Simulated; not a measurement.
Species: neutral bohrium. Configuration: [Rn] 5f14 6d5 7s2 (the NIST ground configuration).

Method: Dirac Kohn-Sham, PBE, spin-unpolarised, spherical densities, point nucleus; open shells fill j = l - 1/2 first; computed with a radial shooting solver on a logarithmic mesh with Libxc functionals.

Energy parts (eV):
total: -1139760.08
kinetic: 1575176.08
electron-nucleus: -3109839.44
Hartree: 412385.15
exchange-correlation: -17481.87

Orbitals (lengths in bohr, moments of r in powers of bohr; r(max) is where P^2 peaks):
| orbital | occ. | eigenvalue (eV) | <r> | <r^2> | r(max) | small-component weight |
|---|---|---|---|---|---|---|
| 1s1/2 | 2 | -170165.4 | 0.01063 | 0.0001634 | 0.005883 | 1.85e-01 |
| 2s1/2 | 2 | -33817.55 | 0.04373 | 0.002345 | 0.03761 | 4.51e-02 |
| 2p1/2 | 2 | -32716.25 | 0.03450 | 0.001551 | 0.02535 | 4.52e-02 |
| 2p3/2 | 4 | -24295.72 | 0.04706 | 0.002705 | 0.03652 | 3.52e-02 |
| 3s1/2 | 2 | -8930.818 | 0.1153 | 0.01541 | 0.1077 | 1.58e-02 |
| 3p1/2 | 2 | -8440.196 | 0.1074 | 0.01362 | 0.09868 | 1.57e-02 |
| 3p3/2 | 4 | -6424.588 | 0.1297 | 0.01962 | 0.1205 | 1.27e-02 |
| 3d3/2 | 4 | -5715.691 | 0.1109 | 0.01444 | 0.09143 | 1.26e-02 |
| 3d5/2 | 6 | -5353.554 | 0.1171 | 0.01597 | 0.09686 | 1.20e-02 |
| 4s1/2 | 2 | -2476.614 | 0.2480 | 0.06965 | 0.2386 | 6.04e-03 |
| 4p1/2 | 2 | -2248.256 | 0.2445 | 0.06829 | 0.2337 | 5.93e-03 |
| 4p3/2 | 4 | -1684.767 | 0.2860 | 0.09296 | 0.2740 | 4.79e-03 |
| 4d3/2 | 4 | -1344.950 | 0.2781 | 0.08908 | 0.2601 | 4.56e-03 |
| 4d5/2 | 6 | -1250.128 | 0.2894 | 0.09626 | 0.2707 | 4.32e-03 |
| 4f5/2 | 6 | -802.9412 | 0.2696 | 0.08409 | 0.2230 | 3.97e-03 |
| 4f7/2 | 8 | -775.6105 | 0.2749 | 0.08730 | 0.2275 | 3.86e-03 |
| 5s1/2 | 2 | -606.2959 | 0.4960 | 0.2754 | 0.4792 | 2.21e-03 |
| 5p1/2 | 2 | -508.8590 | 0.5077 | 0.2899 | 0.4865 | 2.09e-03 |
| 5p3/2 | 4 | -354.0326 | 0.5921 | 0.3936 | 0.5642 | 1.64e-03 |
| 5d3/2 | 4 | -216.5928 | 0.6347 | 0.4570 | 0.5884 | 1.40e-03 |
| 5d5/2 | 6 | -194.2767 | 0.6615 | 0.4963 | 0.6113 | 1.31e-03 |
| 6s1/2 | 2 | -96.5988 | 1.053 | 1.238 | 0.9754 | 5.92e-04 |
| 6p1/2 | 2 | -64.8086 | 1.148 | 1.479 | 1.040 | 4.96e-04 |
| 6p3/2 | 4 | -37.1640 | 1.408 | 2.233 | 1.248 | 3.29e-04 |
| 5f5/2 | 6 | -36.9261 | 0.8226 | 0.7993 | 0.6808 | 8.55e-04 |
| 5f7/2 | 8 | -32.8506 | 0.8450 | 0.8453 | 0.6949 | 8.16e-04 |
| 7s1/2 | 2 | -7.1158 | 2.903 | 9.585 | 2.449 | 7.22e-05 |
| 6d3/2 | 4 | -4.9817 | 2.131 | 5.432 | 1.613 | 1.43e-04 |
| 6d5/2 | 1 | -3.4031 | 2.362 | 6.770 | 1.731 | 1.17e-04 |

The highest occupied level is 6d5/2 at -3.403 eV. Summed over all electrons, <r^2> = 84.19 bohr^2, which gives a Langevin (diamagnetic) susceptibility term of -66.7 x 10^-6 cm^3/mol.

The calculation behind this took 0.32 s (wall time) on one thread (processor not recorded).
